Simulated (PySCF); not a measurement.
H₅AlN₂, singlet, at a GFN2-xTB geometry (such geometries of metal compounds can be far from the true shape).

PySCF was given this input:
```python
from pyscf import gto, scf, dft, solvent

mol = gto.Mole()
mol.atom = '''
    Al   -0.240331   -0.221203   -0.295113
    H    -1.073518   -0.988079   -1.318220
    N    -0.001157    1.517206   -0.584774
    H    -0.368515    2.023853   -1.380776
    H     0.508379    2.171846   -0.003963
    N     0.404869   -1.145625    1.080510
    H     0.983426   -0.798771    1.835816
    H     0.248544   -2.134275    1.233458
'''
mol.basis = '6-31g'
mol.charge = 0
mol.spin = 0
mol.verbose = 4
mol.build()

mf = dft.RKS(mol)
mf.xc = 'm062x'
mf = mf.ddCOSMO()
mf.with_solvent.eps = 7.4257
mf.kernel()
```

Task: What does this run give for the HOMO energy, HOMO-LUMO gap, nuclear repulsion energy, total energy, Mulliken (on the basis functions themselves) charges in atom order?

Result: 
```yaml
HOMO energy: -7.99 eV
HOMO-LUMO gap: 9.27 eV
nuclear_repulsion_energy: 100.7609 Eh
total_energy: -354.8676 Eh
Mulliken (on the basis functions themselves) charges in atom order: Al1 1.11, H2 -0.21, N3 -1.11, H4 0.33, H5 0.33, N6 -1.11, H7 0.33, H8 0.33
```

Task: Roughly what does it cost on one core?

Result: around 13 core-seconds (rough).
